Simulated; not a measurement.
Job for the program: U-CCSD(T)/def2-SVP on H6InN (SMILES N.[InH3]), a point of a bond scan (R = 2.333 Å). Elements past Kr take the def2 small-core potentials; no spin–orbit coupling. The run froze 10 orbitals, filled d shells among them.

Input:
```yaml
crystal:
  periodic: [false, false, false]
  atoms:
    - {symbol: In, position_ang: [-0.31955275, -0.04954558, 0.23611155]}
    - {symbol: H, position_ang: [0.53990226, -0.80253551, 1.55008233]}
    - {symbol: H, position_ang: [-0.72353603, 1.64023886, 0.35273930]}
    - {symbol: H, position_ang: [-1.21100691, -1.05393768, -0.87234772]}
    - {symbol: N, position_ang: [1.61916781, 0.25104651, -1.19637280]}
    - {symbol: H, position_ang: [1.01388286, 1.27333505, -3.20371349]}
    - {symbol: H, position_ang: [2.04781425, -0.64205645, -1.41350722]}
    - {symbol: H, position_ang: [2.31473594, 0.83317866, -0.74269321]}
basis:
  gaussian:
    orbitals: def2-SVP
correlation: {method: ccsd_t, electrons: outside_noble_gas}
scf: {omitted_lower_state_checks: [cluster_reference]}
magnetization: {spin_polarized: true, initial_magnetization: 0}
```

Task: What total energy does the run end on?

Result: -247.2082 hartree (reference determinant -246.9377, T1 diagnostic 0.026). Its determinant has ⟨S²⟩ = 0.95, a mixture of spin states.

Task: How many basis functions does it have, and what does it roughly cost on one machine?

Result: 70 functions; roughly 10 core-seconds.
